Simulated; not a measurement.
Bh3+, configuration [Rn] 5f14 6d3.5 7s0.5 (fractional occupations, a model configuration). All-electron calculation, scalar-relativistic Kohn-Sham, PBE, spin-polarised, spherical densities, finite nucleus; open shells are filled with parallel spins first (spin-orbit coupling, left out, can overturn this in heavy ions); Fermi nuclear charge, rms radius 5.97 fm (estimated from 0.836 A^(1/3) + 0.57 fm). Program: a radial shooting solver on a logarithmic mesh with Libxc functionals.

Unscreened Slater integrals over Kohn-Sham orbitals (hartree). They are taken over the spin-up orbitals.

\begin{tabular}{lr}
integral & value \\ \hline
F0(7s,7s) & 0.36868 \\
F0(7s,6d) & 0.40746 \\
G2(7s,6d) & 0.14960 \\
F0(7s,5f) & 0.46583 \\
G3(7s,5f) & 0.024750 \\
F0(7s,6p) & 0.44074 \\
G1(7s,6p) & 0.055711 \\
F0(6d,6d) & 0.47957 \\
F2(6d,6d) & 0.25881 \\
F4(6d,6d) & 0.17397 \\
F0(6d,5f) & 0.59487 \\
F2(6d,5f) & 0.17955 \\
F4(6d,5f) & 0.090291 \\
G1(6d,5f) & 0.070787 \\
G3(6d,5f) & 0.060226 \\
G5(6d,5f) & 0.047559 \\
F0(6d,6p) & 0.54948 \\
F2(6d,6p) & 0.26958 \\
G1(6d,6p) & 0.30019 \\
G3(6d,6p) & 0.18932 \\
F0(5f,5f) & 1.0895 \\
F2(5f,5f) & 0.55006 \\
F4(5f,5f) & 0.36397 \\
F6(5f,5f) & 0.26930 \\
F0(5f,6p) & 0.79264 \\
F2(5f,6p) & 0.32640 \\
G2(5f,6p) & 0.17463 \\
G4(5f,6p) & 0.13523 \\
F0(6p,6p) & 0.68034 \\
F2(6p,6p) & 0.37360 \\
\end{tabular}

Derived for the open shells (J is the average intra-shell exchange parameter used in DFT+U). 6d: Racah B = F2/49 - 5 F4/441 = 0.003309 hartree, C = 35 F4/441 = 0.01381 hartree, C/B = 4.17, F4/F2 = 0.672, J = (F2 + F4)/14 = 0.03091 hartree.

The calculation behind this took 0.6 s (wall time) on one thread (processor not recorded).
